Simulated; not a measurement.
Polarisabilities and homonuclear dispersion coefficients (atomic units). Code: a radial shooting solver on a logarithmic mesh with Libxc functionals. Model: scalar-relativistic Kohn-Sham, LDA (Slater exchange, Perdew-Wang correlation), spin-unpolarised, spherical densities, finite nucleus; Fermi nuclear charge, rms radius of each element as measured or else 0.836 A^(1/3) + 0.57 fm. Response by self-consistent Sternheimer equations with the Hartree and adiabatic LDA kernel, the relativistic mass of each level held fixed and spin-orbit coupling left out. For heavy and open-shell atoms this level of theory can miss by tens of per cent. "Uncoupled" leaves out the induced potential. Quadrupole and octupole values are given only where no p, d or f shell is open.

| species | configuration | alpha1 (bohr^3) | alpha1, uncoupled | alpha2 (bohr^5) | alpha3 (bohr^7) | C6 | C8 | recommended alpha1 |
|---|---|---|---|---|---|---|---|---|
| Sg | [Rn] 5f14 6d4 7s2 | 64.43 | 136.3 | - | - | 823.9 | - | 40 +/- 4 |
| Sg+ | [Rn] 5f14 6d3 7s2 | 35.31 | 67.95 | - | - | 381.4 | - | - |
| Sg2+ | [Rn] 5f14 6d3 7s1 | 21.44 | 36.44 | - | - | 180.3 | - | - |
| Sg3+ | [Rn] 5f14 6d3 | 10.81 | 17.17 | - | - | 73.08 | - | - |
| Sg4+ | [Rn] 5f14 6d2 | 6.730 | 11.04 | - | - | 41.55 | - | - |
| Sg5+ | [Rn] 5f14 6d1 | 4.397 | 7.715 | - | - | 25.47 | - | - |
| Sg6+ | [Rn] 5f14 | 2.979 | 5.736 | 3.849 | 17.36 | 16.56 | 121.8 | - |

Recommended values: Schwerdtfeger and Nagle, table of static dipole polarisabilities (2023 update), measured or computed.

Beside tabulated values, note that spin-unpolarised runs miss the spin-polarisation part of the exchange energy of open shells.

Timing: 7 timed runs behind this took 2 to 7.9 s of wall time each (median 2.3 s), on one thread (processor not recorded).
